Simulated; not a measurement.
Q: Ionisation ladder of uranium, from U LXXXIX to U XCII. Each ion is in the ground configuration listed by NIST, and IE = E(next ion) - E(this ion), with E = 0 for the bare nucleus. Calculated with a radial shooting solver on a logarithmic mesh with Libxc functionals: non-relativistic Kohn-Sham, LDA (Slater exchange, Perdew-Wang correlation), spin-unpolarised, spherical densities, point nucleus; relativity is left out, which matters for an element this heavy.

species   configuration  IE, Delta-SCF (eV)  -e(HOMO) (eV)  HOMO
U LXXXIX       [He] 2s2               27446          27279    2s
U XC           [He] 2s1                   ?          27610    2s
U XCI              [He]              113630         112937    1s
U XCII              1s1                   ?         114310    1s

Estimate the withheld Delta-SCF values.

A: U XC: 27761 eV (NIST 32837); U XCII: 114913 eV (NIST 131816.2).

Beside tabulated values, note that spin-unpolarised runs miss the spin-polarisation part of the exchange energy of open shells.

Run times: 4 timed runs behind this took 0.02 to 0.03 s of wall time each, on one thread (processor not recorded).
